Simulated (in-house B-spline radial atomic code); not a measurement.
Configurations of neutral neptunium, with energies counted from [Rn] (5f5/2)4 (6d3/2)1 7s2. All numbers are computed (Dirac-Hartree-Fock, average of each configuration as written; Fermi nucleus of rms radius 5.74355 fm) with a B-spline radial code for spherical atoms, not measured. Energies include first-order Breit, QED and recoil terms.

Occupations are held fixed; configurations that lie above the ionisation limit could autoionise.

```
                                                               configuration  E - E(ref) (eV)  highest orbital  its <r> (bohr)
                                         [Rn] (5f5/2)3 (5f7/2)1 (6d3/2)1 7s2           1.8918            7s1/2           4.302
                                         [Rn] (5f7/2)3 (6d3/2)1 (6d5/2)1 7s2           6.0253            6d5/2           2.963
                                                 [Rn] (5f7/2)4 7s2 (11d5/2)1           8.6031           11d5/2           76.74
                                         [Rn] (5f7/2)4 (6d5/2)1 7s1 (8f5/2)1           9.3297            8f5/2           66.23
                                [Rn] (5f5/2)2 (5f7/2)1 (5g7/2)1 (6d5/2)1 7s2           9.6174            5g7/2            27.5
[Xe] 4f14 5d10 (5f5/2)1 (5f7/2)3 6s2 (6p1/2)2 (6p3/2)3 (6d3/2)1 7s2 (7p1/2)1           25.162            7p1/2           4.919
```

Task: Order these further configurations by energy, lowest first.
A. [Rn] (5f5/2)1 (5f7/2)3 7s2 8s1
B. [Rn] (5f5/2)2 (5f7/2)2 7s2 10s1
C. [Rn] (5f7/2)4 (6d5/2)1 7s2
D. [Rn] (5f5/2)1 (5f7/2)3 (6d3/2)1 7s1 (9p3/2)1
E. [Rn] (5f5/2)3 (5f7/2)1 (6d5/2)1 7s2

Result: E (2.5217 eV), C (4.2781 eV), A (6.6713 eV), B (7.3577 eV), D (8.69 eV).

Task: How far above the reference does [Rn] (5f7/2)4 (6d3/2)1 7s2 lie?

Result: 4.4832 eV; its least bound orbital is 6d3/2 with <r> = 3.19 bohr.

Cost: 13 timed runs behind this needed 2.2 to 18 s of wall time each (median 2.6 s), on one thread (processor not recorded).
